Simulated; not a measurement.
Reactions of `C[CH2][AlH2]`.

Calculated with an electronic-structure code (gas phase, PBE0-D4/def2-TZVP geometries, no zero-point term in ΔE). CCSD(T)/CBS is the MP2 limit (def2-TZVPP, def2-QZVPP) plus CCSD(T) − MP2 in def2-TZVPP, frozen cores. This one scheme is used for every species. Functionals use def2-TZVPP. Elements past krypton have def2 core potentials. For Mg, Te outer-core shells are correlated without core-valence functions, which leaves a few kJ/mol of doubt a bond. Each species was taken in one conformer, which may not be the lowest. Close contacts that the SMILES don't draw, and that count in the energies: Te···Al 2.86 Å in `[CH3][AlH][CH2][TeH]`.

```json
{"reaction": "`C[CH2][AlH2]` + `NC(O)=S` → `NC(=S)[O][AlH2]` + ethane", "CCSD(T)/CBS(def2) (eV)": "-1.32"}
{"reaction": "`C[CH2][AlH2]` + silanol → `[AlH2][O][SiH3]` + ethane", "CCSD(T)/CBS(def2) (eV)": "-1.89"}
{"reaction": "`C[CH2][AlH2]` + `OC=S` → `[AlH2][O]C=S` + ethane", "CCSD(T)/CBS(def2) (eV)": "-1.63"}
{"reaction": "`C[CH2][AlH2]` + `[CH3][AlH][CH2][TeH]` → `C[CH2][AlH][TeH]` + `[CH3][AlH][CH3]`", "CCSD(T)/CBS(def2) (eV)": "-1.45"}
{"reaction": "`C[CH2][AlH2]` + `BO` → `BO[CH2][AlH2]` + CH₄", "CCSD(T)/CBS(def2) (eV)": "?"}
{"reaction": "`C[CH2][AlH2]` + `C=N` → `C=NCC` + `[AlH3]`", "CCSD(T)/CBS(def2) (eV)": "0.35"}
{"reaction": "`C[CH2][AlH2]` + `O[SiH](F)[TeH]` → `C[Te][SiH](O)F` + `[CH3][AlH2]`", "CCSD(T)/CBS(def2) (eV)": "-0.24"}
{"reaction": "`C[CH2][AlH2]` + `C[SiH2]N` → `C[SiH2][NH][AlH2]` + ethane", "CCSD(T)/CBS(def2) (eV)": "?"}
{"reaction": "`C[CH2][AlH2]` + `[NH2][Mg][SH]` → `C[S][Mg][NH2]` + `[CH3][AlH2]`", "CCSD(T)/CBS(def2) (eV)": "?"}
{"reaction": "`C[CH2][AlH2]` + `O=CN[SiH3]` → `O=C[N]([AlH2])[SiH3]` + ethane", "CCSD(T)/CBS(def2) (eV)": "-1.16"}
```

Q: Fill in the missing values. (Estimate.)

A: The calculation gave: `C[CH2][AlH2]` + `BO` → `BO[CH2][AlH2]` + CH₄: +0.48 eV; `C[CH2][AlH2]` + `C[SiH2]N` → `C[SiH2][NH][AlH2]` + ethane: -1.34 eV; `C[CH2][AlH2]` + `[NH2][Mg][SH]` → `C[S][Mg][NH2]` + `[CH3][AlH2]`: +0.15 eV.

Largest T1 diagnostic: 0.018, for `[AlH2][O]C=S`.

Wall times of runs on species here (4 to 12 atoms): PBE0-D4/def2-TZVPP single point (26 runs), 0.25 to 4 s each on 2 to 4 threads; PBE0-D4/def2-TZVP relaxation (26 runs), 0.85 to 83 s each on 2 to 4 threads; PBE0-D4/def2-TZVP vibrational analysis (20 runs), 1.7 s to 2.6 min each on 2 to 4 threads; CCSD(T)/def2-TZVPP single point (26 runs), 0.55 s to 4.9 min each on 2 to 4 threads, plus one NVIDIA H100 GPU for one of the runs. They ran on various AMD EPYC, Arm Neoverse and Intel Xeon processors (where recorded). Some hosts and some GPUs were shared, and the program was a development build.
